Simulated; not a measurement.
Reactions of CH₇BClNSi (`NBC[SiH2]Cl`).

Isolated molecules relaxed with PBE0-D4/def2-TZVP; ΔE leaves out vibrations. CCSD(T)/CBS is the MP2 limit (def2-TZVPP, def2-QZVPP) plus CCSD(T) − MP2 in def2-TZVPP, frozen cores. This one scheme is used for every species. def2 core potentials past Kr. For I, Se outer-core shells are correlated without core-valence functions, which leaves a few kJ/mol of doubt a bond. Scalar relativity is left out up to krypton. One conformer a species, not always the lowest.

**Question.** Order these by ΔE at CCSD(T)/CBS, lowest first. (An estimate is asked.)
A. `NBC[SiH2]Cl` + `[SiH3][SeH]` → `NB[Se][SiH3]` + `C[SiH2]Cl`
B. `NBC[SiH2]Cl` + `CCN` → `CCNBN` + `C[SiH2]Cl`
C. `NBC[SiH2]Cl` + NH₃ → `NBCN` + `[SiH3]Cl`
D. `NBC[SiH2]Cl` + HI → `Cl[SiH2]I` + `CBN`
E. `NBC[SiH2]Cl` + PH₃ → `P[SiH2]Cl` + `CBN`
F. `NBC[SiH2]Cl` + `OCF` → `NBOCF` + `C[SiH2]Cl`

**Answer.** F (-23.7 kcal/mol), B (-19.8 kcal/mol), D (-16.3 kcal/mol), A (-11.8 kcal/mol), E (-0.8 kcal/mol), C (+27.9 kcal/mol).

Largest T1 diagnostic: 0.013, for PH₃.

Wall times of runs on species here: PBE0-D4/def2-TZVP vibrational analysis (12 runs), 3.6 s to 2.8 min each. They ran on 2 threads of various AMD EPYC, Arm Neoverse and Intel Xeon processors (where recorded). Some shared hosts; development build.
